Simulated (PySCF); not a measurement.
Level of theory: TPSSh-D3(BJ)/def2-TZVP // r2SCAN-D4/def2-SVP (PySCF). Gas-phase values, no solvent. One relaxed conformer stands for a flexible species; it need not be the lowest. 

Reference species: [Zr(Cl)3(OCH3)] (neutral, multiplicity 1).

```yaml
coordination_number: 4
HOMO–LUMO gap: 6.09 eV
```

Changed species: [Zr(Cl)4] (0 of 4 Cl replaced by OCH3; the reference has 1 of 4 Cl replaced by OCH3).

Problem. Give the shifts of the coordination number and HOMO–LUMO gap.

Solution. the coordination number hardly moves; the HOMO–LUMO gap falls by 0.26 eV, to 5.83 eV.
